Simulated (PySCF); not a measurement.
Species: C₂H₈O₂Si.
InChI=1S/C2H8O2Si/c1-3-2-4-5/h2H2,1,5H3

Computed, not measured: TDDFT CAM-B3LYP/def2-SVPD, vertical, gas phase, core orbitals frozen in the response (PySCF 2.14.0, density-fitted response routines). One conformer (not necessarily the lowest) at the PBE0-D3(BJ)/def2-SVP geometry, without solvent, vibrations or thermal averaging. Torsions of this conformer, `[CH3:1][O:2][CH2:3][O:4][SiH3:5]`: C1–O2–C3–O4 -71°, O2–C3–O4–Si5 -52°.

Predict the UV-vis stick spectrum at this level.

```json
{"state": "S1", "E (eV)": "7.54", "ν̃ (cm⁻¹)": "60810", "f": "0.0012", "|μ| (D)": "0.21", "main configurations (H = HOMO, L = LUMO)": "H-1→L (34%), H→L (28%), H-1→L+1 (15%)"}
{"state": "S2", "E (eV)": "7.80", "ν̃ (cm⁻¹)": "62920", "f": "0.0097", "|μ| (D)": "0.57", "main configurations (H = HOMO, L = LUMO)": "H→L (53%), H-1→L (28%)"}
{"state": "S3", "E (eV)": "8.03", "ν̃ (cm⁻¹)": "64740", "f": "0.0055", "|μ| (D)": "0.42", "main configurations (H = HOMO, L = LUMO)": "H-2→L (38%), H→L+1 (15%), H-2→L+1 (12%)"}
{"state": "S4", "E (eV)": "8.35", "ν̃ (cm⁻¹)": "67340", "f": "0.053", "|μ| (D)": "1.29", "main configurations (H = HOMO, L = LUMO)": "H-1→L+1 (53%), H-1→L (19%)"}
{"state": "S5", "E (eV)": "8.48", "ν̃ (cm⁻¹)": "68380", "f": "0.038", "|μ| (D)": "1.08", "main configurations (H = HOMO, L = LUMO)": "H→L+1 (39%), H-2→L (21%), H→L+2 (10%)"}
{"state": "S6", "E (eV)": "8.58", "ν̃ (cm⁻¹)": "69200", "f": "0.027", "|μ| (D)": "0.90", "main configurations (H = HOMO, L = LUMO)": "H→L+3 (34%), H-2→L+1 (19%), H-2→L (10%)"}
```

The lowest singlet comes at 164 nm (727 kJ/mol) in the vacuum ultraviolet; it is very weak; its leading configuration is HOMO-1→LUMO (34%). The strongest level in the table is S4 at 8.35 eV (149 nm, f = 0.053). Löwdin shares by element: HOMO oxygen 66%, carbon 11% or more, hydrogen 5% or more (atoms not listed hold the other 18%); LUMO silicon 27%, carbon 22%, oxygen 9% or more (atoms not listed hold the other 42%). Weighted by f, the mean energy of these states is 8.37 eV. The listed states span 1.04 eV, and the widest gap between neighbours is 0.32 eV (S3 to S4). Orbital energies (eV): HOMO-3 -11.17, HOMO-2 -10.25, HOMO-1 -9.91, HOMO -9.65, LUMO 1.15, LUMO+1 1.33, LUMO+2 1.93. The window holds the lowest 6 singlets.

Run time: the TDDFT CAM-B3LYP/def2-SVPD run behind this (13 atoms in its input) took 29 s on one thread of Intel Xeon Platinum 8259CL, with a peak memory of 0.78 GiB. The host was shared with other jobs, which can slow a run.
